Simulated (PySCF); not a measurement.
Order these species by their calculated properties.

All species are isolated and taken at one optimised geometry, non-relativistic unless stated. Electronic properties by PySCF.

The conformers computed, where there is a choice (atom-mapped SMILES and torsion angles):
- `[CH3:1][CH2:2][SiH2:3][C:4]#[C:5][GeH3:6]`: C1–C2–Si3–C4 -60°
- `[CH3:1][CH2:2][S:3](=[O:4])(=[O:5])[CH2:6][CH3:7]`: C1–C2–S3–O4 -65°, C2–S3–C6–C7 180°
- `[O:1]=[CH:2][O:3][c:4]1[cH:5][cH:6][s:7][cH:8]1`: O1–C2–O3–C4 0°, C2–O3–C4–C5 3°
- `[CH3:1][S@@:2](=[O:3])[C@:4]12[CH2:5][CH2:6][C@@:7]1([CH3:8])[CH2:9][CH2:10]2`: C1–S2–C4–C5 -74°

(1) Rank by HOMO energy, lowest first (CAM-B3LYP/def2-SVPD at PBE0-D3(BJ)/def2-SVP geometries).
A. `[F][Ti]([Cl])([Cl])[Cl]`
B. `C[O](C)->[Ga]([Cl])([Cl])[Cl]`
C. `[F][GaH2]`
D. `CC[SiH2]C#[C][GeH3]`

(2) Give the two extremes of that set in hartree.

(3) Rank by vertical ionisation energy, lowest first (ΔSCF CAM-B3LYP/def2-SVPD at PBE0-D3(BJ)/def2-SVP geometries).
A. `[F][GaH2]`
B. `O=COc1ccsc1`
C. `C[S@@](=O)[C@]12CC[C@@]1(C)CC2`
D. `[H][Ni+]1234(<-[PH3])<-[cH]5[cH]->1[cH]->2[cH-]->3[cH]->45`
E. `C[O](C)->[Ga]([Cl])([Cl])[Cl]`
F. `CC[SiH2]C#[C][GeH3]`
G. `S(=O)(CC)(=O)CC`

(4) Rank by electronic spatial extent ⟨r²⟩ about the centre of nuclear charge, lowest first (CAM-B3LYP/def2-SVPD at PBE0-D3(BJ)/def2-SVP geometries).
A. `C[S@@](=O)[C@]12CC[C@@]1(C)CC2`
B. `CCS(=O)(=O)CC`
C. `[F][Ti]([Cl])([Cl])[Cl]`
D. `[GeH3][C]#C[SiH2]CC`
E. `O=COc1ccsc1`
F. `[F][GaH2]`

(5) Rank by lowest triplet excitation (Tamm–Dancoff), highest first (TDA CAM-B3LYP/def2-SVPD at PBE0-D3(BJ)/def2-SVP geometries).
A. `CC[SiH2]C#[C][GeH3]`
B. `[GaH2][F]`
C. `[F][Ti]([Cl])([Cl])[Cl]`
D. `C[O](C)->[Ga]([Cl])([Cl])[Cl]`
E. `O=COc1ccsc1`
F. `OB(O)O`

(6) Give the two extremes of that set in kJ/mol.

(7) Rank by HOMO–LUMO gap, highest first (CAM-B3LYP/def2-SVPD at PBE0-D3(BJ)/def2-SVP geometries).
A. `CC[SiH2]C#[C][GeH3]`
B. `C[O](C)->[Ga]([Cl])([Cl])[Cl]`
C. `[F][Ti]([Cl])([Cl])[Cl]`
D. `[H][Ni+]1234(<-[PH3])<-[cH]5[cH]->1[cH]->2[cH-]->3[cH]->45`
E. `C[S@@](=O)[C@]12CC[C@@]1(C)CC2`
F. `O=COc1ccsc1`
G. `[GaH2][F]`

(8) Rank by static isotropic polarisability, lowest first (CAM-B3LYP/def2-SVPD at PBE0-D3(BJ)/def2-SVP geometries).
A. `CC[SiH2]C#[C][GeH3]`
B. `C[O](C)->[Ga]([Cl])([Cl])[Cl]`
C. `[F][GaH2]`
D. `[F][Ti]([Cl])([Cl])[Cl]`
E. `C1[C@]2(C)[C@@](CC2)(C1)[S@@](C)=O`
F. `O=COc1ccsc1`

(9) By how much do the two ends of that ranking differ?

Results:

(1) A (-11.04 eV), C (-10.44 eV), B (-10.14 eV), D (-9.15 eV).

(2) `[F][Ti]([Cl])([Cl])[Cl]`: -0.406 Eh; `CC[SiH2]C#[C][GeH3]`: -0.336 Eh.

(3) D (7.12 eV), C (8.54 eV), B (8.91 eV), F (9.82 eV), G (10.39 eV), E (11.04 eV), A (11.79 eV).

(4) F (151 bohr²), B (977 bohr²), C (1060 bohr²), E (1165 bohr²), A (1564 bohr²), D (2185 bohr²).

(5) F (7.43 eV), D (6.37 eV), B (5.27 eV), A (4.64 eV), C (4.17 eV), E (3.66 eV).

(6) `O=COc1ccsc1`: 353 kJ/mol; `OB(O)O`: 716 kJ/mol.

(7) B (10.10 eV), A (9.80 eV), G (9.61 eV), E (8.99 eV), F (8.36 eV), C (8.17 eV), D (6.83 eV).

(8) C (29.0 au), D (77.7 au), F (81.9 au), B (96.6 au), A (107.8 au), E (113.0 au).

(9) By 84.0 au, between `C[S@@](=O)[C@]12CC[C@@]1(C)CC2` and `[F][GaH2]`.

Cost: 9 timed runs behind this (TDDFT CAM-B3LYP/def2-SVPD; inputs of 4 to 24 atoms) took 6.7 s to 7.9 min of wall time each (median 2.3 min), on one thread of AMD EPYC 9B45 or Arm Neoverse V1 (where recorded). Some hosts were shared with other jobs.
